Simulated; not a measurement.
Program: an electronic-structure code. Geometries: PBE0-D4/def2-TZVP. ΔE: electronic, gas phase. CCSD(T)/CBS is the MP2 limit (def2-TZVPP, def2-QZVPP) plus CCSD(T) − MP2 in def2-TZVPP, frozen cores. This one scheme is used for every species. Functionals use def2-TZVPP. B3LYP here is the variant with VWN-RPA as its local correlation; programs differ in this. One conformer a species, not always the lowest.

Consider the substitution at a C–N bond: `O=C[N]([AlH2])[SiH3]` + `C=CS` → `C=CSC=O` + `[AlH2][NH][SiH3]`.

`O=C[N]([AlH2])[SiH3]`:

Cartesian coordinates in Å:
```
O -1.855 1.414 -0.021
C -1.023 0.902 0.694
N -0.039 0.069 0.225
Al 1.193 -0.678 1.324
Si -0.161 -0.146 -1.532
H -1.009 1.081 1.785
H 1.059 -0.311 2.854
H 2.282 -1.617 0.684
H 0.033 1.137 -2.245
H -1.442 -0.786 -1.908
H 0.961 -1.064 -1.861
```

`C=CS`:

Cartesian coordinates in Å:
```
C -0.118 -1.082 -0.343
C 0.017 0.226 -0.166
S 0.125 0.984 1.409
H -0.169 -1.778 0.487
H -0.183 -1.492 -1.343
H 0.065 0.901 -1.013
H 0.263 2.241 0.968
```

`C=CSC=O`:

Z-matrix (Å, degrees):
```
C
C 1 1.326
H 1 1.083 2 120.0
H 1 1.084 2 122.7 3 180.0
S 2 1.744 1 123.2 3 -180.0
H 2 1.085 1 123.3 3 0.0
C 5 1.762 2 100.5 1 -180.0
O 7 1.197 5 126.5 2 0.1
H 7 1.104 5 110.0 2 -179.9
```

`[AlH2][NH][SiH3]`:

```xyz
9

Al   -0.764   -0.806    1.393
N    -0.375   -0.421   -0.303
Si    0.713    0.762   -0.935
H    -0.041    0.022    2.528
H    -1.817   -1.959    1.656
H    -0.855   -0.969   -1.006
H     1.795    0.148   -1.756
H     1.323    1.465    0.222
H     0.020    1.759   -1.799
```

```csv
level,ΔE (kJ/mol),difference from CCSD(T)/CBS
r2SCAN-D4,5.8,-6.8
PBE0-D4,12.0,-0.6
B3LYP-D4,10.2,-2.4
B2PLYP,9.2,-3.4
PBE,2.9,-9.7
MP2/def2-TZVPP,13.1,0.5
CCSD/def2-TZVPP,18.3,5.7
HF/def2-QZVPP,23.5,10.9
SCS-MP2/def2-QZVPP,12.5,-0.1
MP2/CBS(def2),10.3,-2.3
CCSD(T)/CBS,12.6,0
```

Largest T1 diagnostic among the species: 0.016.

In def2-TZVPP, CCSD(T) changes the Hartree–Fock value by −8.2 kJ/mol (the triples alone add −2.9 kJ/mol) and MP2 changes it by −10.5 kJ/mol. The D4 term adds +3.2 kJ/mol with B3LYP and +1.7 kJ/mol with PBE0; it sums over pairs of atoms, weighted by their polarisabilities, and B3LYP, whose exchange is more repulsive, gets the larger term.

CCSD(T)/CBS has its own doubt, a few kJ/mol and more with outer-core shells, so smaller differences from it don't rank the levels.

Wall-clock times of runs on species here (7 to 11 atoms): PBE0-D4/def2-TZVPP single point (4 runs), 0.75 to 4.4 s each on 2 to 4 threads; B3LYP-D4/def2-TZVPP single point (4 runs), 0.9 to 6.5 s each on 2 to 4 threads; MP2/def2-QZVPP single point (3 runs), 18 to 39 s each on 2 to 4 threads; PBE0-D4/def2-TZVP relaxation (4 runs), 4.5 to 41 s each on 2 to 4 threads; CCSD(T)/def2-TZVPP single point (4 runs), 6 s to 3 min each on 2 to 4 threads; CCSD(T)/def2-QZVPP single point, 5.6 min on 4 threads. They ran on Arm Neoverse V1 or Intel Xeon Platinum 8488C. The hosts were shared, so the times are rough. The program was a development build.
